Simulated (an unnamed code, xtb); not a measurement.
One start relaxed at several levels (xtb for GFN2-xTB, else the unnamed code in def2-TZVP; the unnamed code runs restricted): Cl2H4OSi2 (intended: SMILES [SiH3]O[SiH](Cl)Cl), positions of O2 and Cl5 exchanged.

```xyz
9

Si     0.4884    -0.9806     0.8942
O      0.7991     0.5829    -2.2964
Si    -0.3968     1.1522    -0.6673
Cl    -2.3251     0.3427    -0.8534
Cl     0.3322     0.7351     0.8415
H      1.3561    -1.4588    -0.1931
H     -0.8308    -1.6269     0.8171
H      1.1078    -1.3619     2.1717
H     -0.5310     2.6156    -0.7143
```
Charge 0, spin multiplicity 1.

Bonds are judged by distance (1.2 times the sum of covalent radii, 1.32 for bridging hydrogen, 1.5 where pieces are held stiffly; atoms across a flat four-ring of two O, N, S or halogen bridges, and doubly bridged s-block atoms, are not joined).

| level | first stationary point | lowering from it (kcal/mol) | final structure | point group | Cl–Si bonds (Å) | O–Si bonds (Å) | Si–H bonds (Å) | lowest mode (cm⁻¹) | rough cost (core-s, shared machine) |
|---|---|---|---|---|---|---|---|---|---|
| GFN2-xTB | minimum | 0.0 | complex of ClH3Si + ClHOSi (closest contact Si···Cl 2.9 Å), O=[SiH]Cl.[SiH3]Cl | C1 | 1.996 to 2.037 | 1.507 | 1.443 to 1.462 | 24 | - |
| PBE | very flat minimum (lowest mode 18 cm⁻¹; its symmetry is not resolved) | 0.0 | the intended structure, [SiH3]O[SiH](Cl)Cl | C1 | 2.056 to 2.057 | 1.625 to 1.667 | 1.478 to 1.493 | 18 | 200 |
| PBE0 | minimum | 0.0 | the intended structure, [SiH3]O[SiH](Cl)Cl | Cs | 2.040 | 1.607 to 1.648 | 1.468 to 1.483 | 23 | 300 |

GFN2-xTB: Another start of this set ends 32.3 kcal/mol lower at this level (the intended structure, SMILES [SiH3]O[SiH](Cl)Cl; Cs).
